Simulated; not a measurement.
Species: Ba III. Configuration: [Kr] 4d10 5p6 5d2 (not the ground configuration).

Method: scalar-relativistic Kohn-Sham, LDA (Slater exchange, Perdew-Wang correlation), spin-polarised, spherical densities, point nucleus; open shells are filled with parallel spins first (spin-orbit coupling, left out, can overturn this in heavy ions); computed with a radial shooting solver on a logarithmic mesh with Libxc functionals.

Energy parts (hartree):
part                       energy
total                  -8126.2209
kinetic                 8576.6413
electron-nucleus      -19630.2331
Hartree                 3117.8704
exchange-correlation    -190.4995

Orbitals (lengths in bohr, moments of r in powers of bohr):
orbital  occ.  eigenvalue (hartree)   <1/r>
1s down     1             -1368.634   60.65
1s up       1             -1368.634   60.65
2s up       1             -217.0147   13.95
2s down     1             -217.0121   13.95
2p up       3             -194.7810   13.27
2p down     3             -194.7789   13.27
3s up       1             -46.40132   5.036
3s down     1             -46.39963   5.036
3p up       3             -39.27262   4.780
3p down     3             -39.27083   4.780
3d up       5             -28.89026   4.533
3d down     5             -28.88791   4.533
4s up       1              -9.70323   2.088
4s down     1              -9.69888   2.088
4p up       3              -7.39886   1.924
4p down     3              -7.39459   1.923
4d up       5              -4.04919   1.661
4d down     5              -4.04425   1.662
5s up       0              -1.90434  0.8315
5s down     0              -1.87735  0.8371
5p up       3              -1.32126  0.7158
5p down     3              -1.28761  0.7216
4f up       0              -0.62938   1.062
4f down     0              -0.61394   1.077
5d up       2              -0.59810  0.5013
5d down     0              -0.55733  0.5005
6p up       0              -0.38696  0.2970
6p down     0              -0.36435  0.2853
6d up       0              -0.21222  0.2089
6d down     0              -0.20372  0.2002

The highest occupied level is 5d up at -16.275 eV. The configuration is held as typed, so some empty levels lie below it. Summed over all electrons, <r^2> = 51.12 bohr^2, which gives a Langevin (diamagnetic) susceptibility term of -40.5 x 10^-6 cm^3/mol.

Timing: the calculation behind this took 0.2 s of wall time on one thread (processor not recorded).
